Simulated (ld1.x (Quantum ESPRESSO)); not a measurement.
# Building the PAW potential for gallium (LDA (PZ), fully relativistic).

```json
{
  "Element": "Ga (Z = 31)",
  "Generator": "ld1.x (Quantum ESPRESSO) 7.5",
  "Type": "PAW",
  "Functional": "LDA (PZ)",
  "Relativity": "fully relativistic",
  "Frozen core": "[Ar] 3d10",
  "Valence charge": "3",
  "Reference configuration": "4s2 4p0 (charge +1)",
  "Partial waves": "4s (bound): rcut 1.45, rcutus 1.80 bohr; 4s channel at -0.55 Ry: rcut 1.45, rcutus 1.80 bohr; 4p (bound, empty): rcut 1.65, rcutus 1.85 bohr; 4p channel at 3.2 Ry: rcut 1.65, rcutus 1.85 bohr; 4d channel at 0.05 Ry: rcut 1.50, rcutus 1.80 bohr",
  "Local potential": "all-electron potential smoothed inside 1.45 bohr (lloc = -1)",
  "Core correction": "Bessel-smoothed model core, default radius (core density twice the valence density)",
  "Augmentation charge": "PSQ, radius 1.60 bohr"
}
```

Open shells are filled in proportion to 2j + 1 (rel_dist='average').

All-electron outer shells of the reference configuration (LDA (PZ), scalar-relativistic, ld1.x):

```json
{"shell": "4s", "level (eV)": "-16.66", "outermost node (bohr)": "0.81", "outermost maximum (bohr)": "1.85"}
{"shell": "4p", "level (eV)": "-9.30", "outermost node (bohr)": "0.87", "outermost maximum (bohr)": "2.29"}
```

Q: Tests: 4s2 4p1; 4s1 4p0; 4s2 4p0.5; 4s2 4p1.3; 4s1 4p1; 4s1 4p2; 4s0 4p3. Which has the largest error in its energy relative to the reference configuration, and how large is it?

A: 4s1 4p0, with -114 meV (all-electron minus pseudo) on +21.50 eV.

The ghost test of this file was not conclusive.

Timing: the run behind this took 2.3 s on one thread (processor not recorded).
